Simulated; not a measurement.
Relaxation path of AlGaF4 (start arrangement: three ligands on one centre, atom Al1). Level of theory: PBE-D3(BJ)/def2-TZVP, restricted as run.

```xyz
6

Al    -0.2595     0.0000    -0.6548
Ga    -0.2595     0.0000     1.7752
F      1.4131     0.0000    -1.2636
F     -1.0959     1.4486    -1.2636
F     -1.0959    -1.4486    -1.2636
F      1.2978     0.0000     2.6702
```
Charge 0, spin multiplicity 1.

Energy above the end point at the optimiser's evaluations (trial steps that it rejected included):

```
evaluation | kcal/mol
        1 | ############################## 33.37
        2 | ############# 14.62
        3 | ## 2.57
        4 | # 1.13
        5 | # 0.91
        6 |  0.28
        7 |  0.05
        8 |  0.12
        9 |  0.01
       10 |  0.01
       11 |  0.00
       12 |  0.00
```

Distances along the way (Å):

```json
[
 {"evaluation": "1", "Al1–Ga2": "2.43", "Al1–F4": "1.78", "Al1–F5": "1.78"},
 {"evaluation": "3", "Al1–Ga2": "2.65", "Al1–F4": "1.67", "Al1–F5": "1.67"},
 {"evaluation": "5", "Al1–Ga2": "2.63", "Al1–F4": "1.66", "Al1–F5": "1.66"},
 {"evaluation": "7", "Al1–Ga2": "2.70", "Al1–F4": "1.66", "Al1–F5": "1.66"},
 {"evaluation": "9", "Al1–Ga2": "2.70", "Al1–F4": "1.66", "Al1–F5": "1.66"},
 {"evaluation": "12", "Al1–Ga2": "2.70", "Al1–F4": "1.66", "Al1–F5": "1.66"}
]
```

Outcome: the network of the start is kept, and the end is three-dimensional, 5 bonds (1 Al with 4 neighbours, 4 F with 1 neighbour, 1 Ga with 2 neighbours); minimum (C3v).
